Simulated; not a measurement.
Harmonic frequencies (cm⁻¹) at PBE0-D4/def2-TZVP from the program: 50, 75, 88, 200, 283, 347, 395, 427, 452, 552, 806, 916, 1099, 1133, 1178, 1312, 1383, 1406, 1477, 1482, 1507, 1919, 3006, 3037, 3044, 3112, 3129.

Each molecule was computed in one conformer, which needn't be the lowest.

(1) Which molecule is it?
A. `[CH3][InH][CH3]`
B. `C[CH2][In]([OH])[Cl]`
C. `C[O][InH][O]C`
D. `CC[O][InH][Cl]`

Results:

(1) D.

Wall times of runs on species here: PBE0-D4/def2-TZVP vibrational analysis (4 runs), 85 s to 3.9 min each. They ran on 2 to 4 threads of various AMD EPYC, Arm Neoverse and Intel Xeon processors (where recorded). Some shared hosts; development build.
